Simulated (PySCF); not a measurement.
All values below come from PBE-D3(BJ)/def2-TZVP // B3LYP-D3(BJ)/def2-SVP (PySCF). Gas-phase values, no solvent. One relaxed conformer stands for a flexible species; it need not be the lowest. Excitations are Tamm–Dancoff values on a coarser integration grid. The basis has no diffuse functions, so Rydberg states are missing or too high.

Reference species (SMILES): `CO[SiH2]CC#N` (neutral, multiplicity 1).

```json
{
  "S1 oscillator strength": "0.000",
  "HOMO": "-7.04 eV",
  "HOMO–LUMO gap": "6.15 eV",
  "S1 excitation (TDA)": "6.24 eV"
}
```

Changed species: `CO[SiH2]C[SiH2]CC#N` (n = 2; the reference has n = 1).

**Question.** Give the shifts of the S1 oscillator strength, HOMO, HOMO–LUMO gap and S1 excitation (TDA).

**Answer.** the S1 oscillator strength hardly moves; the HOMO rises by 0.28 eV, to -6.76 eV; the HOMO–LUMO gap falls by 0.40 eV, to 5.75 eV; the S1 excitation (TDA) falls by 0.44 eV, to 5.80 eV.
